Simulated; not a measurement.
Species: Np34+. Configuration: [Kr] 4d10 4f13. All-electron calculation, Dirac Kohn-Sham, PBE, spin-unpolarised, spherical densities, finite nucleus; open shells fill j = l - 1/2 first; Fermi nuclear charge, rms radius 5.7436 fm. Program: a radial shooting solver on a logarithmic mesh with Libxc functionals.

Normalised radial functions P(r) = r R(r) (large component), r in bohr:

r,4s1/2,4f5/2,4f7/2
0.0006843,0.2402,0.0000,0.0000
0.0007715,0.2599,0.0000,0.0000
0.0008769,0.2823,0.0000,0.0000
0.0009887,0.3044,0.0000,0.0000
0.001115,0.3277,0.0000,0.0000
0.001257,0.3520,0.0000,0.0000
0.001417,0.3772,0.0000,0.0000
0.001598,0.4032,0.0000,0.0000
0.001816,0.4313,0.0000,0.0000
0.002048,0.4578,0.0000,0.0000
0.002309,0.4840,0.0000,0.0000
0.002603,0.5092,0.0000,0.0000
0.002935,0.5327,0.0000,0.0000
0.003309,0.5538,0.0000,0.0000
0.003761,0.5724,0.0000,0.0000
0.00424,0.5849,0.0000,0.0000
0.004781,0.5912,0.0000,0.0000
0.00539,0.5898,0.0001,0.0000
0.006078,0.5787,0.0001,0.0001
0.006853,0.5562,0.0001,0.0001
0.007726,0.5204,0.0002,0.0001
0.008781,0.4653,0.0003,0.0002
0.009901,0.3960,0.0005,0.0004
0.01116,0.3085,0.0007,0.0006
0.01259,0.2022,0.0011,0.0009
0.01419,0.0775,0.0017,0.0013
0.016,-0.0635,0.0026,0.0021
0.01819,-0.2276,0.0040,0.0033
0.0205,-0.3879,0.0060,0.0050
0.02312,-0.5455,0.0090,0.0076
0.02607,-0.6889,0.0133,0.0115
0.02939,-0.8043,0.0197,0.0172
0.03314,-0.8761,0.0289,0.0256
0.03766,-0.8866,0.0431,0.0386
0.04246,-0.8193,0.0622,0.0562
0.04788,-0.6677,0.0887,0.0810
0.05398,-0.4304,0.1251,0.1153
0.06086,-0.1173,0.1742,0.1618
0.06862,0.2476,0.2392,0.2238
0.07799,0.6498,0.3297,0.3107
0.08794,0.9839,0.4374,0.4149
0.09915,1.2159,0.5694,0.5434
0.1118,1.2896,0.7257,0.6965
0.126,1.1643,0.9038,0.8721
0.1421,0.8281,1.0978,1.0648
0.1602,0.3071,1.2977,1.2649
0.1821,-0.3778,1.5014,1.4709
0.2053,-1.0387,1.6654,1.6394
0.2315,-1.6078,1.7849,1.7652
0.261,-1.9929,1.8430,1.8312
0.2943,-2.1406,1.8280,1.8249
0.3318,-2.0506,1.7363,1.7416
0.3771,-1.7487,1.5604,1.5735
0.4252,-1.3588,1.3385,1.3567
0.4794,-0.9539,1.0840,1.1045
0.5406,-0.6017,0.8229,0.8432
0.6095,-0.3383,0.5806,0.5985
0.6872,-0.1678,0.3771,0.3912
0.781,-0.0681,0.2143,0.2239
0.8806,-0.0249,0.1126,0.1184
0.9929,-0.0076,0.0521,0.0553
1.119,-0.0019,0.0209,0.0224

4s1/2: eigenvalue -2461.4 eV, 3 radial nodes at r = 0.0152, 0.0633, 0.170 bohr, <r> = 0.310 bohr, 90 % of the charge inside 0.444 bohr. 4f5/2: eigenvalue -1406.9 eV, 0 radial nodes, <r> = 0.326 bohr, 90 % of the charge inside 0.496 bohr. 4f7/2: eigenvalue -1393.6 eV, 0 radial nodes, <r> = 0.330 bohr, 90 % of the charge inside 0.502 bohr.

Cost: the calculation behind this took 0.13 s of wall time on one thread (processor not recorded).
